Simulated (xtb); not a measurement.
BO, charge +1, singlet, geometry from GFN2-xTB (a state made from the parent by changing its charge); GFN1-xTB with ALPB(ch2cl2) in xtb.

Here is a job for xtb.
```
$ xtb mol.xyz --gfn 1 --chrg 1 --alpb ch2cl2 --json

# file mol.xyz
2

B     -0.00000000    -0.00000000    -0.70456544
O      0.00000000     0.00000000     0.44035340
```

What the program printed (banner, timings and long lists left out):

```
   ID    Z sym.   atoms
    1    5 B      1
    2    8 O      2

           -------------------------------------------------
          |                Calculation Setup                |
           -------------------------------------------------

           -------------------------------------------------
          |                 G F N 1 - x T B                 |
           -------------------------------------------------

      * Solvation model:               ALPB
        Solvent                        ch2cl2
        Parameter file                 internal GFN1-xTB/ALPB
        Dielectric constant                8.9300E+00
        Reference state                gsolv [1 M gas/solution]
        Free energy shift                  3.3401E-03 Eh       2.0960E+00 kcal/mol
        Temperature                        2.9815E+02 K
        Density                            1.3300E+00 kg/L
        Solvent mass                       8.4930E+01 g/mol
        Interaction kernel             P16
        Born radius scaling (c1)           1.6568E+00
        Born radii integrator          GBOBC
        Born offset                        0.0000E+00 a0       0.0000E+00 AA
        H-bond correction              false
        Ion screening                  false
        Surface tension                    1.0000E-05 Eh       1.5569E+01 dyn/cm
        Grid points                               230 per atom

          ...................................................
          :                      SETUP                      :
          :.................................................:
          :  # basis functions                   8          :
          :  # atomic orbitals                   8          :
          :  # shells                            4          :
          :  # electrons                         8          :
          :  # halogen bonds                     0          :
          :  max. iterations                   250          :
          :  Hamiltonian                  GFN1-xTB          :
          :  restarted?                      false          :
          :  GBSA solvation                   true          :
          :  PC potential                    false          :
          :  electronic temp.          300.0000000     K    :
          :  accuracy                    1.0000000          :
          :  -> integral cutoff          0.2500000E+02      :
          :  -> integral neglect         0.1000000E-07      :
          :  -> SCF convergence          0.1000000E-05 Eh   :
          :  -> wf. convergence          0.2000000E-04 e    :
          :  Broyden damping             0.4000000          :
          :  net charge                          1          :
          :  unpaired electrons                  0          :
          ...................................................

 iter      E             dE          RMSdq      gap      omega  full diag
   1     -5.4916286 -0.549163E+01  0.968E+00    6.36       0.0  T
   2     -5.4523424  0.392862E-01  0.829E+00    3.55       1.0  T
   3     -5.6090849 -0.156743E+00  0.434E+00    5.22       1.0  T
   4     -5.6330081 -0.239232E-01  0.846E-01    4.43       1.0  T
   5     -5.6354908 -0.248268E-02  0.117E-02    4.59       6.0  T
   6     -5.6354887  0.208137E-05  0.263E-02    4.60       2.7  T
   7     -5.6354907 -0.207522E-05  0.236E-03    4.59      29.9  T
   8     -5.6354908 -0.185295E-07  0.280E-05    4.59    2523.2  T
   9     -5.6354908 -0.263345E-11  0.100E-08    4.59  100000.0  T

   *** convergence criteria satisfied after 9 iterations ***

         :::::::::::::::::::::::::::::::::::::::::::::::::::::
         ::                     SUMMARY                     ::
         :::::::::::::::::::::::::::::::::::::::::::::::::::::
         :: total energy              -5.539827862587 Eh    ::
         :: total w/o Gsasa/hb        -5.538666682617 Eh    ::
         :: gradient norm              0.006607985842 Eh/a0 ::
         :: HOMO-LUMO gap              4.590495622156 eV    ::
         ::.................................................::
         :: SCC energy                -5.635490765551 Eh    ::
         :: -> electrostatic           0.221078870920 Eh    ::
         :: -> Gsolv                  -0.092513910973 Eh    ::
         ::    -> Gelec               -0.091352731003 Eh    ::
         ::    -> Gsasa               -0.004501310368 Eh    ::
         ::    -> Ghb                  0.000000000000 Eh    ::
         ::    -> Gshift               0.003340130398 Eh    ::
         :: repulsion energy           0.095826612583 Eh    ::
         :: dispersion energy         -0.000163709618 Eh    ::
         :: halogen bond corr.         0.000000000000 Eh    ::
         :: add. restraining           0.000000000000 Eh    ::
         :: total charge               1.000000000000 e     ::
         :::::::::::::::::::::::::::::::::::::::::::::::::::::

           -------------------------------------------------
          |                Property Printout                |
           -------------------------------------------------

    * Orbital Energies and Occupations

         #    Occupation            Energy/Eh            Energy/eV
      -------------------------------------------------------------
         1        2.0000           -1.0299221             -28.0256
         2        2.0000           -0.8519040             -23.1815
         3        2.0000           -0.8228951             -22.3921
         4        2.0000           -0.8228951             -22.3921 (HOMO)
         5                         -0.6541975             -17.8016 (LUMO)
         6                         -0.4382357             -11.9250
         7                         -0.4382357             -11.9250
         8                          0.8901713              24.2228
      -------------------------------------------------------------
                  HL-Gap            0.1686976 Eh            4.5905 eV
             Fermi-level           -0.7385463 Eh          -20.0969 eV

  Mulliken/CM5 charges         n(s)   n(p)   n(d)
     1B     1.05122  0.99898   0.752  1.197  0.000
     2O    -0.05122  0.00102   1.669  4.382  0.000

Wiberg/Mayer (AO) data.
largest (>0.10) Wiberg bond orders for each atom

 ---------------------------------------------------------------------------
     #   Z sym  total        # sym  WBO       # sym  WBO       # sym  WBO
 ---------------------------------------------------------------------------
     1   5 B    2.748 --     2 O    2.748
     2   8 O    2.748 --     1 B    2.748
 ---------------------------------------------------------------------------

Topologies differ in total number of bonds
Writing topology from bond orders to xtbtopo.mol

 dipole moment from electron density (au)
     X       Y       Z
   0.0000  -0.0000  -2.2562  total (Debye):    5.735

           -------------------------------------------------
          | TOTAL ENERGY               -5.539827862587 Eh   |
          | GRADIENT NORM               0.006607985842 Eh/α |
          | HOMO-LUMO GAP               4.590495622156 eV   |
           -------------------------------------------------

normal termination of xtb
```
